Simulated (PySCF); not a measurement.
# Does the structure fit the spectrum?

A compound C₁₀H₁₄ gives the data below (simulated from a calculation) and was assigned the structure `C=C[C@@H]1C[C@@H]2C=C[C@@]1(C)C2`.

¹³C{¹H} NMR (computed): δ 152.8 (C), 132.7 (CH), 130.1 (CH), 123.3 (CH), 41.7 (CH), 27.3 (CH2, 2C), 27.0 (CH2), 26.5 (CH2), 17.4 (CH2).

¹H NMR (500 MHz, computed): δ 6.30 (m, 1H), 5.87 (m, 1H), 5.85 (d, 1H), 3.35 (m, 1H), 2.23 (m, 2H), 2.19 (m, 2H), 2.02 (m, 1H), 1.99 (m, 2H), 1.95 (m, 2H), 1.75 (m, 1H).

Non-relativistic, equivalent nuclei averaged, isolated molecule, single conformer. Structure optimised with GFN2-xTB; σ from GIAO-PBE0/pcSseg-1; PySCF.

Scale: ¹H (σref 31.72) and ¹³C (σref 186.93) against TMS (reference shieldings calculated alike).

Task: Compare with the shifts computed for the proposed structure, pairing carbons in order of shift.

Result: Mapped SMILES: `[CH2:1]=[CH:2][C@@H:3]1[CH2:4][C@@H:5]2[CH:6]=[CH:7][C@@:8]1([CH3:9])[CH2:10]2` (H(Xn): hydrogen on atom n).

```
atom  computed for proposal  given list  difference
  C2                  153.4       152.8        +0.6
  C7                  146.8       132.7       +14.1
  C6                  146.3       130.1       +16.2
  C1                  120.7       123.3        -2.6
 C10                   59.6        41.7       +17.9
  C8                   56.4        27.3       +29.1
  C3                   54.2        27.3       +26.9
  C5                   46.2        27.0       +19.2
  C4                   38.8        26.5       +12.3
  C9                   19.3        17.4        +1.9
```

The rms difference is 16.9 ppm and the largest +29.1 ppm at C8 (allylic quaternary sp3 carbon). The proposal also would give 10 carbon signals, not 9. The carbon types in order of shift don't match either: CH, CH, CH, CH2, CH2, C, CH, CH, CH2, CH3 for the proposal against C, CH, CH, CH, CH, CH2, CH2, CH2, CH2, CH2 in the data. The proposal doesn't fit.

Task: Which isomer fits?

Result: `C1=CC=C(C2CCC2)CC1`.

- Carbon types of the structure: 1 × C, 4 × CH, 5 × CH2, which accounts for all hydrogens.
- δC 152.8: fully substituted alkene carbon; an sp2 carbon of a C=C bond.
- δC 132.7, 130.1, 123.3: alkene CH; an sp2 carbon of a C=C bond.
- δC 27.3, 17.4: sp3 CH2 in a ring; saturated and bonded to C and H only.
- δC 27.0, 26.5: allylic sp3 CH2; saturated and bonded to C and H only.

The shifts were computed for this structure.

Shifts are as computed. Against solution values, carbons near 30 ppm lie about +3 ppm off and those near 130 ppm about +5 ppm. Of 1211 compounds with measured shifts, 218 miss one by over three times the rms of a fit or turn the order of signals round; such compounds aren't used in these exercises. No couplings were computed; multiplicities are counted from neighbouring protons, with m where these are inequivalent, close in shift, in a saturated or five-membered ring or joined by F or P, and br s for small geminal =CH2 splittings.

Timing: of two timed runs behind this (PBE0/pcSseg-1 NMR shielding; inputs of 24 atoms), the shorter needed 48 s of wall time and the longer 53 s, on one thread of Arm Neoverse V1 or Arm Neoverse V2. The hosts were shared, so the times are rough.
